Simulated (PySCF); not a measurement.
Substituent chemical shifts

Parent skeleton `[CH3:1][CH2:2][Si:3]([CH3:4])([OH:5])[SiH2:6][NH2:7]`; one hydrogen on atom 2 is replaced by X. Hydrogens on one atom are averaged.

PySCF calculation with σ from GIAO-PBE0/pcSseg-1 and GFN2-xTB structure; one computed conformer, isolated molecule, averaged over atoms made equivalent by symmetry, fast rotation or ring inversion, no relativistic terms.

Referencing at the same level of theory: $^{13}$C, $^{29}$Si, $^{1}$H against TMS; $^{17}$O vs H2O; NH3 for $^{15}$N.

(1) Give δ (ppm) for X = CH3, OSiH3, vinyl, N=CH2, CH2OH.

(2) Which position responds most, and to which substituents?

Results:

(1) 
| X | SMILES | C1 | C2 | Si3 | C4 | O5 | Si6 | N7 | H(C1) | H(C2) |
| --- | --- | --- | --- | --- | --- | --- | --- | --- | --- | --- |
| CH3 | CC(C)[Si@@](C)(O)[SiH2]N | 18.9 | 23.4 | 16.4 | -2.3 | 30.2 | -55.2 | -1.3 | 0.95 | 1.07 |
| OSiH3 | C[C@@H](O[SiH3])[Si@@](C)(O)[SiH2]N | 21.0 | 69.1 | 4.1 | 1.1 | 8.9 | -62.4 | -5.6 | 1.63 | 3.36 |
| vinyl | C=C[C@@H](C)[Si@](C)(O)[SiH2]N | 12.1 | 37.5 | 4.7 | 4.5 | 34.9 | -53.1 | -2.1 | 1.34 | 2.16 |
| N=CH2 | C=N[C@@H](C)[Si@](C)(O)[SiH2]N | 12.8 | 64.1 | 8.3 | -2.9 | 32.9 | -61.1 | -4.6 | 1.39 | 4.66 |
| CH2OH | C[C@@H](CO)[Si@](C)(O)[SiH2]N | 12.3 | 36.5 | 9.6 | -0.1 | 13.8 | -54.8 | 1.8 | 0.90 | 0.94 |

(2) C2: from 23.4 ppm with CH3 to 69.1 ppm with OSiH3.

Experimental scales use liquid or dissolved standards, which lie at an offset from isolated H2O (liquid H2O: subtract about 36 ppm) and NH3 (liquid NH3: subtract about 20 ppm).

Cost: 5 timed runs behind this (PBE0/pcSseg-1 NMR shielding; inputs of 23 to 24 atoms) took 96 s to 2.5 min of wall time each (median 1.9 min), on one thread of Arm Neoverse N1. The hosts were shared, so the times are rough.
